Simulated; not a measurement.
Reaction (cleavage of the Si–Si bond): `C[SiH2][SiH2]O` + `BN[SiH](C)C` → `BN([SiH2]C)[SiH](C)C` + `O[SiH3]`

Isolated molecules relaxed with PBE0-D4/def2-TZVP; ΔE leaves out vibrations. CCSD(T)/CBS adds triple-zeta CCSD(T) − MP2 to the extrapolated MP2 energy (def2 sets, frozen cores). DFT in def2-TZVPP. One conformer a species, not always the lowest.

CCSD(T)/CBS gives -14.3 kcal/mol.

Task: Another level gave -12.8 kcal/mol. Which?
A. B97M-V/def2-TZVPP
B. CAM-B3LYP-D4/def2-TZVPP
C. PBE-QIDH/def2-TZVPP
D. revPBE-D4/def2-TZVPP

Result: C. PBE-QIDH -12.8, B97M-V -11.5, CAM-B3LYP-D4 -13.9, revPBE-D4 -9.8 kcal/mol.

Largest T1 diagnostic among the species: 0.012.

From PBE to PBE0 (25 % exact exchange), in def2-TZVPP and without D4, ΔE moves by −2.0 kcal/mol. Leaving LDA and LC-ωPBE aside and taking each functional with its dispersion term where it has one, the values, not all of them listed here, spread over 6.7 kcal/mol, from BHLYP-D4 to PBE-D4. LDA lies −2.5 kcal/mol from PBE without D4.

CCSD(T)/CBS has its own doubt, a few kJ/mol and more with outer-core shells, so smaller differences from it don't rank the levels.

Wall-clock times of runs on species here: PBE0-D4/def2-TZVP vibrational analysis (3 runs), 22 s to 3.4 min each. They ran on 2 to 4 threads of Arm Neoverse V1 or Arm Neoverse V2 (where recorded). Some shared hosts; development build.
